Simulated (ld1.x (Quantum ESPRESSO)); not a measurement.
## revPBE PAW dataset for iridium (Ir), scalar-relativistic all-electron reference.

ld1.x (Quantum ESPRESSO) 7.5 was run on this input:

```
&input
   title='Ir', zed=77., rel=1, dft='REVPBE', iswitch=3,
   config='[Xe] 4f14 5d7 6s1.5 6p0',
   nld=3, rlderiv=2.50, eminld=-9.0, emaxld=5.0, deld=0.04
 /
 &inputp
   pseudotype=3, lpaw=.true., tm=.true., lloc=-2, rcloc=2.15,
   nlcc=.true., new_core_ps=.true., rcore=2.05,
   which_augfun='PSQ', rmatch_augfun_nc=.true.,
   file_pseudopw='Ir.UPF', file_wfcaegen='ae.wfc', file_wfcncgen='nc.wfc', file_beta='beta', file_chi='chi', file_wfcusgen='us.wfc'
 /
6
5S  1  0   2.00   0.00  1.45  1.95  0.0
6S  2  0   1.50   0.00  1.45  1.95  0.0
5P  2  1   6.00   0.00  1.85  2.15  0.0
6P  3  1   0.00   0.00  1.85  2.15  0.0
5D  3  2   7.00   0.00  1.65  2.30  0.0
5D  3  2   0.00   0.30  1.65  2.30  0.0
 &test
   configts(1)='5s2 5p6 5d7 6s1.5 6p0'
 /
```

Command:

```bash
ld1.x < Ir.in > Ir.out
```

The program printed (shortened: banner, matrices, multipoles, cross overlaps and the repeated all-electron block are left out):

```
Program LD1 v.7.5
     --------------------------- All-electron run ----------------------------

     Ir
     scalar relativistic calculation

     atomic number is 77.00
     dft =REVPBE   lsd =0 sic =0 latt =0  beta=0.20 tr2=1.0E-14
     Exchange-correlation= REVPBE
                           (   1   4   4   4   0   0   0)
     mesh =1277 r(mesh) = 100.10249 a.u. xmin = -7.00 dx = 0.01250
     1 Ry =  13.60569312 eV, c = 137.03599908

     n l     nl                  e(Ry)          e(Ha)          e(eV)
     1 0     1S 1( 2.00)     -5596.5213     -2798.2607    -76144.5518
     2 0     2S 1( 2.00)      -979.2507      -489.6254    -13323.3846
     2 1     2P 1( 6.00)      -850.5927      -425.2964    -11572.9037
     3 0     3S 1( 2.00)      -229.2649      -114.6324     -3119.3078
     3 1     3P 1( 6.00)      -191.6529       -95.8264     -2607.5701
     4 0     4S 1( 2.00)       -49.1421       -24.5710      -668.6123
     4 1     4P 1( 6.00)       -36.8100       -18.4050      -500.8256
     3 2     3D 1(10.00)      -150.3071       -75.1536     -2045.0326
     5 0     5S 1( 2.00)        -7.4905        -3.7453      -101.9139
     5 1     5P 1( 6.00)        -4.3115        -2.1558       -58.6612
     4 2     4D 1(10.00)       -21.6771       -10.8386      -294.9320
     4 3     4F 1(14.00)        -4.8588        -2.4294       -66.1070
     5 2     5D 1( 7.00)        -0.8119        -0.4060       -11.0468
     6 0     6S 1( 1.50)        -0.7171        -0.3585        -9.7564
     6 1     6P 1( 0.00)        -0.2945        -0.1472        -4.0067

     final scf error:  4.4E-15 reached in  30 iterations

     Etot =  -35655.560732 Ry,  -17827.780366 Ha, -485118.617443 eV

     Ekin =   39651.996129 Ry,   19825.998065 Ha,  539492.891049 eV
     Encl =  -88465.189648 Ry,  -44232.594824 Ha,-1203630.222419 eV
     Eh   =   13850.272809 Ry,    6925.136405 Ha,  188442.561513 eV
     Exc  =    -692.640022 Ry,    -346.320011 Ha,   -9423.847585 eV

     normalization and overlap integrals

     s(1S/1S) =  1.000000  <r> =   0.0174  <r2> =    0.0004  r(max) =   0.0108
     s(2S/2S) =  1.000000  <r> =   0.0736  <r2> =    0.0064  r(max) =   0.0620
     s(2P/2P) =  1.000000  <r> =   0.0662  <r2> =    0.0054  r(max) =   0.0514
     s(3S/3S) =  1.000000  <r> =   0.1904  <r2> =    0.0415  r(max) =   0.1749
     s(3P/3P) =  1.000000  <r> =   0.1913  <r2> =    0.0424  r(max) =   0.1749
     s(4S/4S) =  1.000000  <r> =   0.4233  <r2> =    0.2022  r(max) =   0.3990
     s(4P/4P) =  1.000000  <r> =   0.4505  <r2> =    0.2307  r(max) =   0.4195
     s(3D/3D) =  1.000000  <r> =   0.1733  <r2> =    0.0352  r(max) =   0.1414
     s(5S/5S) =  1.000000  <r> =   0.9781  <r2> =    1.0737  r(max) =   0.8880
     s(5P/5P) =  1.000000  <r> =   1.1341  <r2> =    1.4561  r(max) =   1.0062
     s(4D/4D) =  1.000000  <r> =   0.4784  <r2> =    0.2647  r(max) =   0.4247
     s(4F/4F) =  1.000000  <r> =   0.5352  <r2> =    0.3511  r(max) =   0.3940
     s(5D/5D) =  1.000000  <r> =   1.6931  <r2> =    3.4260  r(max) =   1.2920
     s(6S/6S) =  1.000000  <r> =   2.7937  <r2> =    8.8912  r(max) =   2.3542
     s(6P/6P) =  1.000000  <r> =   4.0513  <r2> =   19.0134  r(max) =   3.2178

     ------------------------ End of All-electron run ------------------------

     --------------------- Generating PAW atomic setup --------------------

      Generating local potential from pseudized AE potential:
      Matching radius rcloc =   2.1500
      Enforcing V''(0)=0 (lloc=-2)

      Local pseudo, rcloc= 2.130 Estimated cut-off energy=     7.17 Ry

      Computing core charge for nlcc:

       r > 2.05 : true rho core
      Core charge pseudized with two Bessel functions
      Integrated core pseudo-charge :   0.39
      Wfc-us  5S rcutus= 1.927  Estimated cut-off energy=    15.75 Ry
      Wfc-us  6S rcutus= 1.927  Estimated cut-off energy=    32.03 Ry
      Wfc-us  5P rcutus= 2.130  Estimated cut-off energy=    19.53 Ry
      Wfc-us  6P rcutus= 2.130  Estimated cut-off energy=    36.52 Ry
      Wfc-us  5D rcutus= 2.296  Estimated cut-off energy=    22.34 Ry
      Wfc-us  5D rcutus= 2.296  Estimated cut-off energy=    36.18 Ry

     Required augmentation: PSQ   radius:    2.300000

     Q pseudized with Bessel functions
     Expected ecutrho=     184.3928 due to l1=  2   l2=  2

     Estimated PAW energy = -873.554678 Ryd

     ------------------- End of pseudopotential generation -------------------

     Computing logarithmic derivative in   2.49045
     Computing logarithmic derivative in   2.49045
     Computing the partial wave expansion
     R is outside the sphere for l=    0 j= 0.00
     R is outside the sphere for l=    0 j= 0.00
     R is outside the sphere for l=    1 j= 0.00
     R is outside the sphere for l=    1 j= 0.00
     R is outside the sphere for l=    2 j= 0.00
     R is outside the sphere for l=    2 j= 0.00

     ---------------------- Testing the pseudopotential ----------------------

     Ir
     scalar relativistic calculation

     atomic number is 77.00   valence charge is 17.00
     dft = SLA  PW   REVX PBC   lsd =0 sic =0 latt =0  beta=0.20 tr2=1.0E-14
     mesh =1277 r(mesh) = 100.10249 xmin = -7.00 dx = 0.01250

     n l     nl             e AE (Ry)        e PS (Ry)    De AE-PS (Ry)
     1 0     5S   1( 2.00)       -7.49053       -7.49047       -0.00006
     2 1     5P   1( 6.00)       -4.31152       -4.31147       -0.00005
     3 2     5D   1( 7.00)       -0.81193       -0.81190       -0.00002
     2 0     6S   1( 1.50)       -0.71708       -0.71708       -0.00001
     3 1     6P   1( 0.00)       -0.29449       -0.29449       -0.00000

     eps = 2.5E-15  iter =  6

     Etot =  -35655.560732 Ry,  -17827.780366 Ha, -485118.617443 eV
     Etotps =  -873.554681 Ry,    -436.777340 Ha,  -11885.316909 eV

     Ekin =     367.106856 Ry,     183.553428 Ha,    4994.743224 eV
     Encl =    -716.684054 Ry,    -358.342027 Ha,   -9750.983311 eV
     Ehrt =     168.662723 Ry,      84.331361 Ha,    2294.773247 eV
     Ecxc =    -692.640205 Ry,    -346.320102 Ha,   -9423.850069 eV
     (Ecc =      -0.219832 Ry,      -0.109916 Ha,      -2.990966 eV)

     ---------------------- End of pseudopotential test ----------------------
```

Generation and configuration tests took about 2.6 s on one core of a shared server CPU.

Transferability test of the new file with ld1.x, input:

```
&input
   title='Ir', zed=77., rel=1, dft='REVPBE', iswitch=2,
   config='[Xe] 4f14 5d7 6s1.5 6p0'
 /
 &test
   file_pseudo='Ir.UPF', nconf=8,
   configts(1)='5s2 5p6 5d7 6s1.5 6p0',
   configts(2)='5s2 5p6 5d7 6s2 6p0',
   configts(3)='5s2 5p6 5d7 6s1 6p0',
   configts(4)='5s2 5p6 5d7 6s0 6p0',
   configts(5)='5s2 5p6 5d7.5 6s1.5 6p0',
   configts(6)='5s2 5p6 5d6 6s2 6p1',
   configts(7)='5s2 5p5 5d7 6s2 6p0',
   configts(8)='5s2 5p6 5d7 6s0 6p2'
 /
```

```bash
ld1.x < Ir.test.in > Ir.test.out
```

Pseudopotential blocks of its output, shortened (energy terms left out; the distinct warnings before each block abridged to one line each):

```
     ---------------------- Testing the pseudopotential ----------------------

     n l     nl             e AE (Ry)        e PS (Ry)    De AE-PS (Ry)
     1 0     5S   1( 2.00)       -7.49053       -7.49047       -0.00006
     2 1     5P   1( 6.00)       -4.31152       -4.31147       -0.00005
     3 2     5D   1( 7.00)       -0.81193       -0.81190       -0.00002
     2 0     6S   1( 1.50)       -0.71708       -0.71708       -0.00001
     3 1     6P   1( 0.00)       -0.29449       -0.29449       -0.00000

     eps = 2.5E-15  iter =  6

     Etot =  -35655.560730 Ry,  -17827.780365 Ha, -485118.617424 eV
     Etotps =  -873.554681 Ry,    -436.777340 Ha,  -11885.316909 eV

     ---------------------- End of pseudopotential test ----------------------

          ---------------------- Testing the pseudopotential ----------------------

     n l     nl             e AE (Ry)        e PS (Ry)    De AE-PS (Ry)
     1 0     5S   1( 2.00)       -7.19625       -7.19651        0.00026
     2 1     5P   1( 6.00)       -4.01583       -4.01598        0.00015
     3 2     5D   1( 7.00)       -0.52139       -0.52141        0.00002
     2 0     6S   1( 2.00)       -0.45962       -0.45959       -0.00002
     3 1     6P   1( 0.00)       -0.08647       -0.08647       -0.00001

     eps = 8.0E-15  iter = 13

     Etot =  -35655.854143 Ry,  -17827.927071 Ha, -485122.609507 eV
     Etotps =  -873.848200 Ry,    -436.924100 Ha,  -11889.310451 eV
     dEtot_ae =      -0.293413 Ry
     dEtot_ps =      -0.293520 Ry,   Delta E=       0.000107 Ry

     ---------------------- End of pseudopotential test ----------------------

          ---------------------- Testing the pseudopotential ----------------------

     n l     nl             e AE (Ry)        e PS (Ry)    De AE-PS (Ry)
     1 0     5S   1( 2.00)       -7.80621       -7.80588       -0.00033
     2 1     5P   1( 6.00)       -4.62837       -4.62815       -0.00022
     3 2     5D   1( 7.00)       -1.12130       -1.12121       -0.00008
     2 0     6S   1( 1.00)       -0.98863       -0.98864        0.00001
     3 1     6P   1( 0.00)       -0.52351       -0.52350       -0.00001

     eps = 5.5E-15  iter = 13

     Etot =  -35655.134990 Ry,  -17827.567495 Ha, -485112.824933 eV
     Etotps =  -873.128789 Ry,    -436.564394 Ha,  -11879.522359 eV
     dEtot_ae =       0.425740 Ry
     dEtot_ps =       0.425892 Ry,   Delta E=      -0.000151 Ry

     ---------------------- End of pseudopotential test ----------------------

          ---------------------- Testing the pseudopotential ----------------------

     n l     nl             e AE (Ry)        e PS (Ry)    De AE-PS (Ry)
     1 0     5S   1( 2.00)       -8.49340       -8.49269       -0.00071
     2 1     5P   1( 6.00)       -5.31666       -5.31618       -0.00048
     3 2     5D   1( 7.00)       -1.78764       -1.78736       -0.00028
     2 0     6S   1( 0.00)       -1.56743       -1.56744        0.00000
     3 1     6P   1( 0.00)       -1.02669       -1.02650       -0.00019

     eps = 2.5E-15  iter = 10

     Etot =  -35653.861225 Ry,  -17826.930612 Ha, -485095.494477 eV
     Etotps =  -871.854570 Ry,    -435.927285 Ha,  -11862.185733 eV
     dEtot_ae =       1.699505 Ry
     dEtot_ps =       1.700110 Ry,   Delta E=      -0.000605 Ry

     ---------------------- End of pseudopotential test ----------------------

          Warning: n=1, l=0 expected 0 nodes, found 1
     ---------------------- Testing the pseudopotential ----------------------

     n l     nl             e AE (Ry)        e PS (Ry)    De AE-PS (Ry)
     1 0     5S   1( 2.00)       -7.09872       -7.09765       -0.00107
     2 1     5P   1( 6.00)       -3.92472       -3.92403       -0.00070
     3 2     5D   1( 7.50)       -0.45540       -0.45535       -0.00005
     2 0     6S   1( 1.50)       -0.42956       -0.42961        0.00005
     3 1     6P   1( 0.00)       -0.07521       -0.07526        0.00005

     eps = 7.5E-15  iter = 16

     Etot =  -35655.876085 Ry,  -17827.938043 Ha, -485122.908046 eV
     Etotps =  -873.869986 Ry,    -436.934993 Ha,  -11889.606854 eV
     dEtot_ae =      -0.315355 Ry
     dEtot_ps =      -0.315305 Ry,   Delta E=      -0.000050 Ry

     ---------------------- End of pseudopotential test ----------------------
```

The test run then stopped with an error in new_paw_hamiltonian: “negative rho”.
